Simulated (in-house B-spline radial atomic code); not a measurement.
Spin-orbit splittings of orbital energies (j = l + 1/2 less j = l - 1/2) and ratios of mean radii (lower j over upper j) along the 45-electron series, configuration [Kr] 4d9. Computed with a radial B-spline atomic code at the basis-set limit: Dirac-Hartree-Fock, average of the configuration, finite nuclei.

```csv
ion,Z,splitting of 3d (eV),radius ratio of 3d,splitting of 3p (eV),radius ratio of 3p,splitting of 4p (eV),radius ratio of 4p
Es54+,99,258.67,0.95655,1342.3,0.86453,429.3,0.90074
Fm55+,100,271.19,0.95563,1417.67,0.86104,454.83,0.89819
Md56+,101,284.17,0.95469,1496.95,0.85747,481.71,0.89559
No57+,102,297.62,0.95374,1580.31,0.85381,510.01,0.89291
Lr58+,103,311.56,0.95277,1667.94,0.85007,539.8,0.89017
Rf59+,104,325.99,0.9518,1760.15,0.84623,571.17,0.88735
Db60+,105,340.94,0.95082,1857.16,0.8423,604.21,0.88446
Sg61+,106,356.41,0.94982,1959.23,0.83826,639,0.88149
Bh62+,107,372.41,0.94881,2066.64,0.83412,675.64,0.87844
Hs63+,108,388.96,0.94779,2179.74,0.82988,714.24,0.87531
```

(1) With what power of Z does the column «splitting of 3d (eV)» change over this range?

## Answers

(1) A fit of the logarithm of its size against log Z from Z = 99 to 108 has slope 4.69. An unscreened hydrogenic electron would give 4 at low Z; screening makes the apparent power larger near the neutral end, and relativity raises it again at high Z.

Time and hardware: 10 timed runs behind this needed 0.57 to 2 s of wall time each (median 0.69 s), on one thread (processor not recorded).
